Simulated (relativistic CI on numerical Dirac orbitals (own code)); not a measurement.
Bk VIII: q coefficients and field-shift factors

Computed by Dirac-Coulomb-Breit CI, KLI orbitals optimised for each configuration, derivatives by finite differences, unscaled Slater integrals, QED left out (own radial code, finite nucleus).

CI space (outside the closed core [Xe] 4f14 5d10 6p6): 5f4 6s2, 5f3 6s2 6d, 5f3 6s2 7s, 5f6, 5f2 6s2 7s2. Levels of other configurations are missing.

With x = (α/α₀)² − 1 an excitation energy changes as ω = ω₀ + qx; K = 2q/ω₀ is the relative enhancement. Terms are leading LS components, so labels can repeat. The field-shift factor is F = δν/δ⟨r²⟩ for the transition from the lowest level.

Lowest level 5f4 6s2 5I_4.

| Level | ω₀ (cm⁻¹) | q (cm⁻¹) | F (GHz/fm²) |
| --- | --- | --- | --- |
| 5f4 6s2 5I_5 | 8023.0 | 8517 | 3.31 |
| 5f4 6s2 5I_6 | 14673.0 | 13020 | 5.36 |
| 5f4 6s2 5F_2 | 17002.9 | -3269 | 1.28 |
| 5f4 6s2 5I_7 | 19765.7 | 13730 | 6.21 |
| 5f4 6s2 5F_1 | 20593.0 | 6174 | 4.27 |
| 5f4 6s2 3G_4 | 21613.3 | 2527 | 3.49 |
| 5f4 6s2 5I_8 | 23802.7 | 12650 | 6.45 |
| 5f4 6s2 5F_3 | 24322.1 | 7050 | 4.99 |
| 5f4 6s2 5G_2 | 25918.4 | 5329 | 4.71 |
| 5f4 6s2 5S_2 | 26984.9 | 9048 | 5.85 |
| 5f4 6s2 5G_3 | 27275.3 | 5507 | 4.94 |
| 5f4 6s2 3K_6 | 29012.2 | 12110 | 7.05 |
| 5f4 6s2 3G_5 | 31071.3 | 10250 | 6.72 |
| 5f4 6s2 3L_7 | 31124.6 | 13270 | 7.6 |
| 5f4 6s2 5F_4 | 32491.6 | 14550 | 8.02 |
| 5f4 6s2 3M_8 | 33754.2 | 14290 | 8.19 |
| 5f4 6s2 5G_4 | 37485.8 | 14510 | 8.68 |
| 5f4 6s2 5F_2 | 38220.1 | 14630 | 8.84 |
| 5f4 6s2 3G_3 | 38629.1 | 15100 | 9.02 |
| 5f4 6s2 5F_5 | 39284.3 | 18360 | 9.91 |
| 5f4 6s2 5D_0 | 40756.2 | -35.39 | 5.12 |
| 5f4 6s2 3P_1 | 41159.7 | 14980 | 9.34 |
| 5f4 6s2 3F_2 | 41973.6 | 12700 | 8.83 |

At this charge configurations can still be misplaced by up to about 7 % of their energy. Terms inside the open d or f shell come out 10 to 20 % too wide with unscaled integrals. Levels and lines within the n = 5 or 6 shells can be off by up to 10 % or somewhat more, and those that change n by about 2 %, since core polarisation is missing.

Problem. Which transition from the lowest level has the largest |K|?

Solution. 5f4 6s2 5I_5 at 8023.0 cm⁻¹, K = 2.12.
